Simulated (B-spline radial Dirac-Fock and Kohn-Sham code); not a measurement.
X-ray emission lines of Mt¹⁴⁺

System: meitnerium as Mt¹⁴⁺ in the configuration [Rn] 5f9 (tabulated as the ground configuration, which this calculation does not bear out).

The computed values come from a B-spline atomic structure program: multi-electron Dirac-Fock with separately optimised hole states, Breit and Lamb-shift corrections added in first order. A line energy is the difference of two single-hole energies; the list is a selection of electric-dipole transitions between resolved j subshells. Correlation and solid-state effects are left out.

| line | energy (eV) | wavelength (Å) |
| --- | --- | --- |
| Kβ2' (K-N3) | 175443.7 | 0.070669 |
| Kβ2'' (K-N2) | 174812.9 | 0.070924 |
| Kβ1 (K-M3) | 170427.8 | 0.072749 |
| Kβ3 (K-M2) | 168208.4 | 0.073709 |
| Kα1 (K-L3) | 151767.4 | 0.081694 |
| Kα2 (K-L2) | 142593.8 | 0.086949 |
| Lγ4 (L1-O3) | 35377.7 | 0.35046 |
| Lγ6 (L2-O4) | 34470.0 | 0.35969 |
| Lγ3 (L1-N3) | 33917.1 | 0.36555 |
| Lγ2 (L1-N2) | 33286.3 | 0.37248 |
| Lγ1 (L2-N4) | 33218.4 | 0.37324 |
| Lγ5 (L2-N1) | 31980.4 | 0.38769 |
| Lβ3 (L1-M3) | 28901.3 | 0.42899 |
| Lβ1 (L2-M4) | 28591.2 | 0.43364 |
| Lβ4 (L1-M2) | 26681.8 | 0.46468 |
| Lβ5 (L3-O5) | 25323.0 | 0.48961 |
| Lη (L2-M1) | 25116.2 | 0.49364 |
| Lβ7 (L3-O1) | 24852.3 | 0.49888 |
| Lβ2 (L3-N5) | 24149.8 | 0.51340 |
| Lβ15 (L3-N4) | 24044.7 | 0.51564 |
